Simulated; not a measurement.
Computed with an electronic-structure code on PBE0-D4/def2-TZVP structures; ΔE is electronic, products minus reactants. CCSD(T)/CBS is the MP2 limit (def2-TZVPP, def2-QZVPP) plus CCSD(T) − MP2 in def2-TZVPP, frozen cores. DFT in def2-TZVPP. For Se outer-core shells are correlated without core-valence functions, which leaves a few kJ/mol of doubt a bond. Scalar relativity is left out up to krypton. One conformer a species, not always the lowest.

Reaction (redistribution): `CCO[SiH2]P` + `N[SiH2][SeH]` → `CCO[SiH2]N` + `P[SiH2][SeH]`

**Question.** Is it downhill or uphill in electronic energy at CCSD(T)/CBS, and by how much? (An estimate is asked.)

**Answer.** The program gave: Downhill: ΔE = -14.1 kJ/mol.

**Question.** What do these levels give: PBE-D4, r2SCAN-D4, ωB97X-V, PBE, PBE0, HF/def2-TZVPP, MP2/def2-TZVPP, SCS-MP2/def2-TZVPP, CCSD/def2-TZVPP, MP2/def2-QZVPP, MP2/CBS(def2), CCSD/CBS(def2)? (Best estimate.)

**Answer.** The program gave: PBE-D4 -12.3, r2SCAN-D4 -12.1, ωB97X-V -12.6, PBE -11.2, PBE0 -12.4, HF/def2-TZVPP -11.7, MP2/def2-TZVPP -14.3, SCS-MP2/def2-TZVPP -13.5, CCSD/def2-TZVPP -13.3, MP2/def2-QZVPP -14.6, MP2/CBS(def2) -14.9, CCSD/CBS(def2) -13.9 kJ/mol.

Largest T1 diagnostic among the species: 0.012.

Wall times of runs on species here (8 to 14 atoms): PBE-D4/def2-TZVPP single point (4 runs), 2.3 to 3.5 s each; CCSD(T)/def2-TZVPP single point (4 runs), 86 s to 6.5 min each. They ran on 2 to 4 threads of Arm Neoverse V1 or Intel Xeon Platinum 8488C. The hosts were shared with other jobs. The program was a development build.
